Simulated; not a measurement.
Gas-phase electronic energies from the program, PBE0-D4/def2-TZVP geometries. CBS: MP2 limit from def2 TZ/QZ plus the TZ coupled-cluster correction, frozen cores. DFT in def2-TZVPP. B3LYP here is the variant with VWN-RPA as its local correlation; programs differ in this. For As outer-core shells are correlated without core-valence functions, which leaves a few kJ/mol of doubt a bond. Scalar relativity is left out up to krypton. One conformer a species, not always the lowest.

Reaction (redistribution): `FC[SiH]([SiH3])S` + `[SiH3]O[AsH2]` → `[SiH3][SiH](S)[AsH2]` + `FCO[SiH3]`

**Question.** Is it downhill or uphill in electronic energy at CCSD(T)/CBS, and by how much? (Estimate.)

**Answer.** The calculation gave: Downhill: ΔE = -9.5 kcal/mol.

**Question.** What do these levels give: PBE-D4, B3LYP-D4, B2PLYP, r2SCAN, HF/def2-TZVPP, MP2/def2-TZVPP, CCSD/def2-TZVPP, CCSD(T)/def2-TZVPP, MP2/def2-QZVPP, SCS-MP2/def2-QZVPP, HF/CBS(def2), MP2/CBS(def2)? (An estimate is asked.)

**Answer.** The program gave: PBE-D4 -11.1, B3LYP-D4 -8.7, B2PLYP -8.3, r2SCAN -10.5, HF/def2-TZVPP -8.1, MP2/def2-TZVPP -9.7, CCSD/def2-TZVPP -9.0, CCSD(T)/def2-TZVPP -9.3, MP2/def2-QZVPP -9.6, SCS-MP2/def2-QZVPP -7.7, HF/CBS(def2) -7.3, MP2/CBS(def2) -9.9 kcal/mol.

Largest T1 diagnostic among the species: 0.012.

In def2-TZVPP, CCSD(T) changes the Hartree–Fock value by −1.2 kcal/mol (the triples alone add −0.3 kcal/mol) and MP2 changes it by −1.6 kcal/mol. From PBE to PBE0 (25 % exact exchange), in def2-TZVPP and without D4, ΔE moves by −0.8 kcal/mol.

Wall times of runs on species here (8 to 12 atoms): PBE-D4/def2-TZVPP single point (4 runs), 2.7 to 3.1 s each; B3LYP-D4/def2-TZVPP single point (4 runs), 4.9 to 7 s each; PBE0-D4/def2-TZVP relaxation (4 runs), 30 s to 1.7 min each; PBE0-D4/def2-TZVP vibrational analysis (3 runs), 2 to 3.3 min each. They ran on 2 to 4 threads of various Arm Neoverse and Intel Xeon processors. The hosts were shared, and the program was a development build.
